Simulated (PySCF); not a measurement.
Spectrum to structure. Method: TDDFT PBE0/def2-SVPD, vertical, gas phase, core orbitals frozen in the response (PySCF 2.14.0, density-fitted response routines). Geometries: GFN2-xTB, one conformer each.

| state | ν̃ (cm⁻¹) | f | main configurations (H = HOMO, L = LUMO) |
| --- | --- | --- | --- |
| S1 | 43890 | 0.0028 | H→L (95%) |
| S2 | 46950 | 0.0011 | H-1→L+1 (66%), H-1→L+2 (30%) |
| S3 | 54010 | 0.0055 | H→L+1 (56%), H→L+2 (36%) |
| S4 | 54480 | 0.0042 | H-2→L (92%) |
| S5 | 54800 | 0.0087 | H-1→L (56%), H→L+2 (25%), H→L+1 (14%) |
| S6 | 55330 | 0.038 | H-1→L (39%), H→L+2 (29%), H→L+1 (24%) |

Triplets computed (Tamm–Dancoff): 4.61, 5.25 eV.

Orbital energies (eV): HOMO-3 -9.03, HOMO-2 -8.11, HOMO-1 -7.87, HOMO -7.54, LUMO -0.10, LUMO+1 0.26, LUMO+2 0.33.

Problem. Which structure fits?
A. `[C@H](C#N)(OC1C=C1)F`
B. `[H]/N=C(/C)CNC=O`
C. `[H]/N=C\c1ccc(F)o1`

Solution. B. Its S1 lies at 5.44 eV; the nearest of the others has S1 at 6.34 eV. S1 is HOMO→LUMO (95%). Löwdin shares by element: HOMO nitrogen 53% or more, carbon 22% or more, hydrogen 8% or more (atoms not listed hold the other 18%); LUMO carbon 47% or more, nitrogen 34% or more (atoms not listed hold the other 19%). At the same level the other candidates give, for their lowest levels:
- `[H]/N=C\c1ccc(F)o1`: 4.54 eV (f 0.002); 4.90 eV (f 0.377); 6.33 eV (f 0.007); 6.35 eV (f 0.001); 6.71 eV (f 0.001); T1 3.01 eV; HOMO -6.93, LUMO -1.58 eV
- `N#C[C@H](F)OC1C=C1`: 6.34 eV (f 0.002); 6.95 eV (f 0.031); 7.45 eV (f 0.029); 7.46 eV (f 0.024); 7.61 eV (f 0.007); T1 4.60 eV; HOMO -8.70, LUMO -0.74 eV

Shape of the structure used: `[H]/[N:3]=[C:2](/[CH3:1])[CH2:4][NH:5][CH:6]=[O:7]`: C1–C2–C4–N5 166°, C2–C4–N5–C6 114°, C4–N5–C6–O7 2°.

Cost: 3 timed runs behind this (TDDFT PBE0/def2-SVPD; inputs of 12 to 15 atoms) took 17 to 29 s of wall time each, on one thread of AMD EPYC 9R45 or Arm Neoverse V1 (where recorded). Some hosts were shared with other jobs.
